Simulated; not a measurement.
Computed with an electronic-structure code on PBE0-D4/def2-TZVP structures; ΔE is electronic, products minus reactants. CBS: MP2 limit from def2 TZ/QZ plus the TZ coupled-cluster correction, frozen cores. This one scheme is used for every species. Functionals use def2-TZVPP. def2 core potentials past Kr. For In outer-core shells are correlated without core-valence functions, which leaves a few kJ/mol of doubt a bond. One conformer a species, not always the lowest.

`C[CH2][InH][O][SiH3]` + `NBO` → `OBN[SiH3]` + `C[CH2][InH][OH]`  (ligand exchange at the Si–O bond)

(1) Is it downhill or uphill in electronic energy at CCSD(T)/CBS, and by how much? (Estimate.)

(2) What do these levels give: PBE-D4, r2SCAN0-D4, B2PLYP, BLYP, CAM-B3LYP, CCSD/def2-SVP? (Best estimate.)

Largest T1 diagnostic among the species: 0.014.

## Answers

(1) Computed: Uphill: ΔE = +16.1 kcal/mol.

(2) The program gave: PBE-D4 14.5, r2SCAN0-D4 16.8, B2PLYP 16.2, BLYP 14.7, CAM-B3LYP 16.4, CCSD/def2-SVP 16.9 kcal/mol.

The D4 term adds +0.9 kcal/mol with B3LYP and +0.6 kcal/mol with PBE0; it sums over pairs of atoms, weighted by their polarisabilities, and B3LYP, whose exchange is more repulsive, gets the larger term. Leaving LDA and LC-ωPBE aside and taking each functional with its dispersion term where it has one, the values, not all of them listed here, spread over 4.2 kcal/mol, from revPBE-D4 to BHLYP-D4. LDA lies +0.8 kcal/mol from PBE without D4.

B3LYP here is the variant with VWN-RPA as its local correlation; programs differ in this.

Wall-clock times of runs on species here (7 to 14 atoms): PBE-D4/def2-TZVPP single point (4 runs), 1.5 to 5.5 s each on 2 to 4 threads, plus one NVIDIA H100 GPU for one of the runs; PBE0-D4/def2-TZVP vibrational analysis (4 runs), 62 s to 1.9 min each on 2 to 4 threads, plus one NVIDIA H100 GPU for one of the runs. They ran on various AMD EPYC and Intel Xeon processors (where recorded). Some hosts and some GPUs were shared with other jobs. The program was a development build.
